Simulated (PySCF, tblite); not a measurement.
Computed geometry: GFN2-xTB, gas phase. One conformer each, none proved a minimum here. Atom numbers follow the mapped SMILES.

**Question.** Rank these C–O bonds from shortest to longest.
A. C2–O3 in `[CH3:1][C@@H:2]([O-:3])[CH:4]1[CH2:5][CH2:6][CH2:7][CH2:8]1` (charge -1) with C1–C2–C4–C5 168°, C2–C4–C5–C6 157°, C4–C5–C6–C7 -38°, C5–C6–C7–C8 21°, C6–C7–C8–C4 4°
B. O1–C2 in `[O:1]=[C:2]([Cl:3])[C:4]([F:5])([F:6])[C:7]([F:8])([F:9])[C:10]([F:11])([F:12])[F:13]` with O1–C2–C4–F5 -24°, C2–C4–C7–F8 63°
C. C6–O7 in `[CH3:1][CH2:2][CH2:3][PH:4][CH2:5][CH2:6][O:7][CH3:8]` with C1–C2–C3–P4 64°, C2–C3–P4–C5 166°, C3–P4–C5–C6 72°, P4–C5–C6–O7 25°, C5–C6–O7–C8 78°
D. C5–O6 in `[CH3:1]/[CH:2]=[C:3](\[F:4])[C:5](=[O:6])[O:7][CH2:8][C:9]#[N:10]` with C2–C3–C5–O6 2°, C3–C5–O7–C8 179°, C5–O7–C8–C9 -86°
E. C3–O5 in `[CH2:1]=[N:2][C:3](=[CH2:4])[O:5][SiH2:6][CH:7]=[O:8]` with C1–N2–C3–C4 38°, N2–C3–O5–Si6 4°, C3–O5–Si6–C7 -26°, O5–Si6–C7–O8 126°

**Answer.** B (1.182 Å), D (1.205 Å), A (1.301 Å), E (1.344 Å), C (1.411 Å).

- 1.182 Å: drawn double, carbonyl oxygen to acyl halide carbon
- 1.205 Å: drawn double, ester carbonyl carbon to ester carbonyl oxygen
- 1.301 Å: drawn single, sp3 carbon bound to oxygen to alkoxide oxygen
- 1.344 Å: drawn single, vinylic carbon bearing oxygen to silyl ether oxygen
- 1.411 Å: drawn single, sp3 carbon bound to oxygen to ether oxygen

**Question.** Order the C–P distances, shortest first.
A. P4–C5 in `[CH3:1][C:2](=[O:3])[P:4]=[C:5]([CH3:6])[CH3:7]` with C1–C2–P4–C5 159°
B. P4–C5 in `[CH3:1][CH2:2][CH2:3][PH:4][CH2:5][CH2:6][O:7][CH3:8]` with C1–C2–C3–P4 64°, C2–C3–P4–C5 166°, C3–P4–C5–C6 72°, P4–C5–C6–O7 25°, C5–C6–O7–C8 78°
C. C4–P6 in `[F:1][C:2]([F:3])=[C:4]([F:5])[P:6]1[CH2:7][CH2:8][S:9][CH2:10][CH2:11]1` with C2–C4–P6–C7 65°, C4–P6–C7–C8 163°, P6–C7–C8–S9 -72°, C7–C8–S9–C10 63°, C8–S9–C10–C11 -62°
D. P6–C7 in `[CH3:1][CH2:2][C:3]([CH3:4])([CH3:5])[P@@H:6]([CH3:7])=[O:8]` with C1–C2–C3–C4 -174°, C2–C3–P6–C7 -172°

**Answer.** A (1.694 Å), D (1.829 Å), C (1.841 Å), B (1.870 Å).

- 1.694 Å: drawn double, ends: phosphorus bonded to 2 C; carbon bonded to 2 C and P
- 1.829 Å: drawn single, phosphoryl phosphorus to sp3 carbon bound to phosphorus
- 1.841 Å: drawn single, vinylic C–F carbon to phosphine phosphorus
- 1.870 Å: drawn single, phosphine phosphorus to sp3 carbon bound to phosphorus

**Question.** Order these C–C–P angles, narrowest first.
A. C2–C3–P4 in `[CH3:1][CH2:2][CH2:3][PH:4][CH2:5][CH2:6][O:7][CH3:8]` with C1–C2–C3–P4 64°, C2–C3–P4–C5 166°, C3–P4–C5–C6 72°, P4–C5–C6–O7 25°, C5–C6–O7–C8 78°
B. C2–C4–P6 in `[F:1][C:2]([F:3])=[C:4]([F:5])[P:6]1[CH2:7][CH2:8][S:9][CH2:10][CH2:11]1` with C2–C4–P6–C7 65°, C4–P6–C7–C8 163°, P6–C7–C8–S9 -72°, C7–C8–S9–C10 63°, C8–S9–C10–C11 -62°
C. C2–C3–P6 in `[CH3:1][CH2:2][C:3]([CH3:4])([CH3:5])[P@@H:6]([CH3:7])=[O:8]` with C1–C2–C3–C4 -174°, C2–C3–P6–C7 -172°

**Answer.** C (107.0°), A (111.7°), B (122.5°).
